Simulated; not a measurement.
Basis sets compared for diborane 1,2-di Me (C₂H₁₀B₂). The state is a singlet with charge 0. Geometry B3LYP-D4/def2-SVP. The program on 4 threads of Arm Neoverse V2 on a shared host; times are rough, and most runs start from earlier orbitals.

```tsv
atom	x (Å)	y (Å)	z (Å)
B1	0.578	1.007	0.076
C2	-0.658	1.466	0.950
H3	1.497	1.757	-0.141
H4	0.220	0.513	-1.110
B5	0.719	-0.638	-0.655
C6	-0.381	-1.762	-0.485
H7	1.721	-0.841	-1.297
H8	1.126	-0.130	0.509
H9	-0.317	1.779	1.952
H10	-1.437	0.700	1.081
H11	-1.130	2.356	0.499
H12	0.065	-2.661	-0.025
H13	-0.752	-2.080	-1.475
H14	-1.250	-1.466	0.122
```

Binding counts from free atoms (B doublet, C triplet, H doublet) in the same basis, without a counterpoise term.

```
                            level  functions  energy (Eh)  HOMO (eV)  LUMO (eV)  binding per atom (eV)  wall time
                  PBE-D4/def2-SVP        106    -131.6190      -7.29      -1.22                   3.82     0.75 s
                 PBE-D4/def2-TZVP        184    -131.7643      -7.40      -1.31                   3.80      1.2 s
r2SCAN-D4/def2-TZVP (with forces)        184    -131.8842      -7.71      -0.96                   3.78      2.7 s
                 PBE0-D4/def2-SVP        106    -131.6624      -8.73      -0.23                   3.81      0.8 s
                PBE0-D4/def2-TZVP        184    -131.8015      -8.79      -0.30                   3.78      1.4 s
```

(1) Estimate the rows for PBE-D4/def2-TZVPD, r2SCAN-D4/def2-TZVPD, PBE0-D4/def2-TZVPD.

## Answers

(1) 
```tsv
level	functions	energy (Eh)	HOMO (eV)	LUMO (eV)	binding per atom (eV)	wall time
PBE-D4/def2-TZVPD	238	-131.7648	-7.41	-1.32	3.80	1.9 s
r2SCAN-D4/def2-TZVPD	238	-131.8845	-7.71	-0.97	3.78	3.3 s
PBE0-D4/def2-TZVPD	238	-131.8019	-8.79	-0.32	3.78	2.1 s
```
